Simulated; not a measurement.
A set of 12 reactions (atomization), with CCSD(T)/CBS values in kJ/mol:

```csv
reaction,ΔE
`C[S][Ga]([S]C)[S]C` → 3 C• + Ga• + 9 H• + 3 S•,5654.1
`CC#CB(S)Cl` → B• + 3 C• + Cl• + 4 H• + S•,4132.5
`[SiH3]C[O][ZnH]` → C• + 6 H• + O• + Si• + Zn (atom),3023.6
`C=N[SiH2]Cl` → C• + Cl• + 4 H• + N• + Si•,2832.3
`[OH][AlH][I]` → Al• + 2 H• + I• + O•,1567.7
`COB(Br)C(C)C` → B• + Br• + 4 C• + 10 H• + O•,6737.0
`CO/C=C/N` → 3 C• + 7 H• + N• + O•,4678.7
`NC=O` → C• + 3 H• + N• + O•,2369.7
`CC(C)[NH][Ge]([F])([F])[NH]C(C)C` → 6 C• + 2 F• + Ge• + 16 H• + 2 N•,10548.4
`FC1([SiH3])N=CO1` → 2 C• + F• + 4 H• + N• + O• + Si•,3783.0
`C=NB[SeH]` → B• + C• + 4 H• + N• + Se•,2927.3
`N=C1[CH2][GeH2][O]1` → 2 C• + Ge• + 5 H• + N• + O•,3787.3
```

Program: an electronic-structure code. Geometries: PBE0-D4/def2-TZVP. ΔE: electronic, gas phase. CBS: MP2 limit from def2 TZ/QZ plus the TZ coupled-cluster correction, frozen cores. Small cases extrapolate CCSD(T) itself. Functionals use def2-TZVPP. B3LYP here is the variant with VWN-RPA as its local correlation; programs differ in this. No spin–orbit coupling; open shells (•) take unrestricted orbitals. Spin–orbit coupling would lower the free atoms: a little for Al, B, C, Cl, F, O, S, Si; clearly for Br, Ga, Ge, Se; strongly for I. def2 core potentials past Kr. Bonds to Br, Ga, Ge, I, Se, Zn are less sure, by a few kJ/mol each and by 10 to 20 or more in all where they break to atoms, as the def2 sets lack core-valence functions. Scalar relativity is left out up to krypton. Each species was taken in one conformer, which may not be the lowest.

Q: Give the mean, mean absolute and largest difference (level minus CCSD(T)/CBS, kJ/mol) for: PBE-D4, PBE0-D4, ωB97X-V, ωB97M-V, B2PLYP, r2SCAN, PBE0, B3LYP, HF/def2-TZVPP, MP2/def2-TZVPP, CCSD(T)/def2-TZVPP, HF/def2-QZVPP, MP2/def2-QZVPP, CCSD/CBS(def2). (Best estimate.)

A: Computed: 
```tsv
level	mean	mean absolute	largest
PBE-D4	108.9	112.3	196.8
PBE0-D4	18.9	32.4	78.6
ωB97X-V	16.0	19.7	39.1
ωB97M-V	13.5	18.0	41.0
B2PLYP	-45.9	45.9	-123.0
r2SCAN	10.1	19.0	57.8
PBE0	-3.2	26.3	58.2
B3LYP	-43.0	47.4	-125.7
HF/def2-TZVPP	-1233.5	1233.5	-2874.9
MP2/def2-TZVPP	-31.9	36.3	-89.5
CCSD(T)/def2-TZVPP	-114.7	114.7	-247.1
HF/def2-QZVPP	-1228.1	1228.1	-2861.7
MP2/def2-QZVPP	35.9	35.9	86.2
CCSD/CBS(def2)	-73.7	73.7	-149.2
```

The largest T1 diagnostic in the set is 0.018, for Al• (customary mark 0.045).

CCSD(T)/CBS is a level of theory with its own doubt, and the functionals carry their triple-zeta basis error, so these figures describe this set and don't rank the functionals.

Wall-clock times of runs on species here (5 to 27 atoms): PBE-D4/def2-TZVPP single point (12 runs), 0.35 to 9 s each on 2 to 11 threads, plus one NVIDIA H100 GPU for 3 of the runs; B97M-V/def2-TZVPP single point (8 runs), 0.85 to 14 s each on 2 to 11 threads, plus one NVIDIA H100 GPU for 3 of the runs; MP2/def2-QZVPP single point (10 runs), 6 to 35 s each on 2 to 11 threads, plus one NVIDIA H100 GPU for 3 of the runs; PBE0-D4/def2-TZVP vibrational analysis (6 runs), 7 s to 3.3 min each on 2 to 4 threads, plus one NVIDIA H100 GPU for one of the runs. They ran on various AMD EPYC, Arm Neoverse and Intel Xeon processors (where recorded). Some hosts and some GPUs were shared with other jobs. The program was a development build.
